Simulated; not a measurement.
Reaction (ligand exchange at the Si–S bond): `SS[SiH]1CO1` + HCl → `Cl[SiH]1CO1` + `SS`

Computed with an electronic-structure code on PBE0-D4/def2-TZVP structures; ΔE is electronic, products minus reactants. CCSD(T)/CBS adds triple-zeta CCSD(T) − MP2 to the extrapolated MP2 energy (def2 sets, frozen cores). This one scheme is used for every species. Functionals use def2-TZVPP. One conformer a species, not always the lowest.

```json
{"level": "PBE-D4", "ΔE (kJ/mol)": "-27.8"}
{"level": "ωB97X-V", "ΔE (kJ/mol)": "-36.7"}
```

Problem. What does CCSD(T)/CBS give? (Estimate.)

Solution. The calculation gave: -32.2 kJ/mol. The listed levels differ from it by 4.4, -4.5 kJ/mol.

Largest T1 diagnostic among the species: 0.014.

From BLYP to BHLYP (50 % exact exchange), in def2-TZVPP and without D4, ΔE moves by −3.3 kJ/mol. Leaving LDA and LC-ωPBE aside and taking each functional with its dispersion term where it has one, the values, not all of them listed here, spread over 12.3 kJ/mol, from B2PLYP to revPBE-D4. LDA lies +6.3 kJ/mol from PBE without D4. In def2-TZVPP, CCSD(T) changes the Hartree–Fock value by +19.4 kJ/mol (the triples alone add +3.8 kJ/mol) and MP2 changes it by +20.3 kJ/mol.

CCSD(T)/CBS has its own doubt, a few kJ/mol and more with outer-core shells, so smaller differences from it don't rank the levels.

Wall-clock times of runs on species here (2 to 9 atoms): revPBE-D4/def2-TZVPP single point (4 runs), 0.2 to 2.6 s each; PBE0-D4/def2-TZVP vibrational analysis (4 runs), 1.5 s to 2.8 min each. They ran on 2 to 4 threads of Arm Neoverse V1 or Arm Neoverse V2 (where recorded). Some hosts were shared, so the times are rough. The program was a development build.
